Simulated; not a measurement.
The input:
Input:
```yaml
crystal:
  periodic: [false, false, false]
  atoms:
    - {symbol: Se, position_ang: [0.09038564, 0.10880543, 0.81783642]}
    - {symbol: Cl, position_ang: [0.97674330, 1.18139250, -0.74251873]}
    - {symbol: Cl, position_ang: [-1.15751457, -1.39900335, -0.89315413]}
basis:
  gaussian:
    orbitals: cc-pVDZ
hamiltonian:
  xc: hf
magnetization: {spin_polarized: true, initial_magnetization: 2}
```

### Question
What does this run give for the number of basis functions, total energy, <S^2>?

### Answer

| Quantity | Value |
|---|---|
| number of basis functions | 63 |
| total energy | -3318.7672 Eh |
| <S^2> | 2.030 |
